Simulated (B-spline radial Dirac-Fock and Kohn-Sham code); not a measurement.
Dipole and non-dipole photoemission parameters of Rf 6d5/2

System: the Rf atom in the configuration [Rn] 5f14 6d2 7s2 (predicted ground configuration); threshold 3.72 eV (orbital energy of the model). These are calculated numbers from a B-spline atomic structure program; the model is Dirac-Hartree-Slater photoionisation with a Latter tail; cross sections with all multipoles, angular parameters from the dipole term and its interference with E2.

| hν (eV) | σ (kb) | β | γ | δ |
| --- | --- | --- | --- | --- |
| 58.8 | 288 | 1.444 | 0.099 | 0.012 |
| 60 | 271 | 1.465 | 0.100 | 0.011 |
| 66 | 200 | 1.565 | 0.104 | 0.008 |
| 80 | 106 | 1.760 | 0.077 | 0.001 |
| 100 | 48.9 | 1.944 | -0.011 | -0.002 |
| 115 | 29.6 | 1.997 | -0.020 | 0.000 |
| 150 | 11.2 | 1.769 | 0.301 | -0.023 |
| 201 | 4.54 | 0.674 | 0.614 | -0.079 |
| 204 | ? | ? | ? | ? |
| 248 | 3.11 | -0.203 | 0.320 | -0.056 |
| 291 | 2.71 | -0.463 | 0.054 | -0.007 |
| 300 | 2.67 | -0.471 | 0.019 | 0.002 |
| 369 | 2.49 | -0.298 | -0.065 | 0.049 |
| 393 | 2.45 | -0.204 | -0.048 | 0.056 |
| 400 | 2.43 | -0.177 | -0.041 | 0.058 |
| 870 | 1.47 | 0.875 | 0.289 | 0.025 |
| 1000 | 1.27 | 0.994 | 0.272 | 0.015 |
| 1070 | 1.17 | 1.045 | 0.255 | 0.011 |
| 1100 | 1.13 | 1.064 | 0.247 | 0.010 |
| 1130 | 1.09 | 1.083 | 0.239 | 0.009 |
| 1253.6 | 0.955 | 1.149 | 0.201 | 0.004 |
| 1650 | 0.639 | 1.286 | 0.085 | -0.001 |
| 2110 | 0.424 | 1.368 | -0.003 | 0.000 |
| 2270 | 0.372 | 1.386 | -0.021 | 0.001 |
| 3540 | 0.155 | 1.443 | 0.000 | 0.016 |
| 5414.7 | 0.0599 | 1.428 | 0.253 | 0.041 |
| 8080 | 0.0219 | 1.365 | 0.691 | 0.077 |
| 9210 | 0.0154 | 1.335 | 0.866 | 0.092 |
| 10700 | 0.0101 | 1.297 | 1.081 | 0.113 |
| 12500 | 0.00650 | 1.252 | 1.319 | 0.138 |

Problem. Give the values at 204 eV.

Solution. σ = 4.38 kb, β = 0.602, γ = 0.606, δ = -0.080.
